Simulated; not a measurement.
# Worked example: CHF2I + CH2I → CHFI + CH2FI

Species: CHF2I (difluoroiodomethane) `FC(F)I`, singlet; CH2I `[CH2]I`, doublet; CHFI `F[CH]I`, doublet; CH2FI (fluoroiodomethane) `FCI`, singlet. A radical takes F: the energy is the difference in strength between two C–F bonds in different surroundings.

Shapes, held fixed at every level: PBE0-D4/def2-TZVP. Programs: an electronic-structure code. The zero-point and thermal change to 298 K, harmonic and unscaled (PBE0-D4/def2-TZVP), is +4.3 kJ/mol.

At CCSD(T)/def2-TZVPP; 1 Eh = 2625.50 kJ/mol:

| species | energy (Eh) |
| --- | --- |
| CHF2I | -535.243658 |
| CH2I | -336.304731 |
| CHFI | -435.434297 |
| CH2FI | -436.101620 |

Q: Work out ΔH(298 K) of the reaction at this level.

A: 
1. Products less reactants: (-435.434297) + (-436.101620) − [(-535.243658) + (-336.304731)] = 0.012472 Eh = +32.7 kJ/mol.
2. With the thermal change: +32.7 + (+4.3) = +37.0 kJ/mol.

Other levels give +33.0 (SPW92/def2-TZVPP) to +40.6 kJ/mol (MP2/def2-SVP). No measured value is set beside it here. Open shells run unrestricted. For atoms past krypton def2 sets carry core potentials with scalar relativity. Outer-core shells of I are correlated in most correlated rows, in sets that cover them unevenly.

Timing: 20 timed runs behind this (inputs of 4 to 5 atoms) took 0.4 to 48 s of wall time each (median 2.7 s), on 2 threads of AMD EPYC 7R13 (where recorded), plus one NVIDIA H100 GPU for one of the runs. Some hosts and some GPUs were shared with other jobs. The program was a development build.
